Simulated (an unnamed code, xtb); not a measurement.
PBE against PBE0 for InCl3, multiplicity 1. Each level is taken at its own relaxed geometries (xtb for GFN2-xTB; the unnamed code for the rest; where no basis is named, def2-TZVP with def2 ECPs; correlated levels with the program's default frozen cores; DFT functionals carry a dispersion term only where D3 is named).

The structure compared is the lowest at PBE0 among those that both levels reach and that pass the checks made (modes over 15 cm⁻¹, clear bonding, no singlet with degenerate open orbitals and, where defined, T1 under 0.022 for singlets or 0.03 for open shells and <S²> within 0.1 of the pure value). Its geometry at PBE0:

```xyz
4

In    -0.0001     0.0004    -0.0003
Cl     2.1103    -0.5655    -0.6995
Cl    -0.8930    -0.9921     1.8654
Cl    -1.2172     1.5572    -1.1657
```
Charge 0, spin multiplicity 1.

```
quantity                               GFN2-xTB    PBE   PBE0    MP2  PBE − PBE0
-------------------------------------  --------  -----  -----  -----  ----------
mean Cl–In bond (Å)                       2.296  2.317  2.294  2.283      +0.023
highest mode (cm⁻¹)                         322    377    397    417         -21
harmonic zero-point energy (kcal/mol)      1.64   1.93   2.04   2.13       -0.11
```

The ab initio and DFT runs are restricted. MP2 started from a stationary point reached with PBE/def2-TZVP with def2 ECPs. Only some starts were tried; other isomers or loose complexes may lie lower. Modes are matched by rank, not by symmetry. 

PBE0 is itself an approximate functional, so these are differences between two approximations. Differences are taken before rounding.
Bonds are judged by distance (1.2 times the sum of covalent radii, 1.32 for bridging hydrogen, 1.5 where pieces are held stiffly; atoms across a flat four-ring of two O, N, S or halogen bridges, and doubly bridged s-block atoms, are not joined).
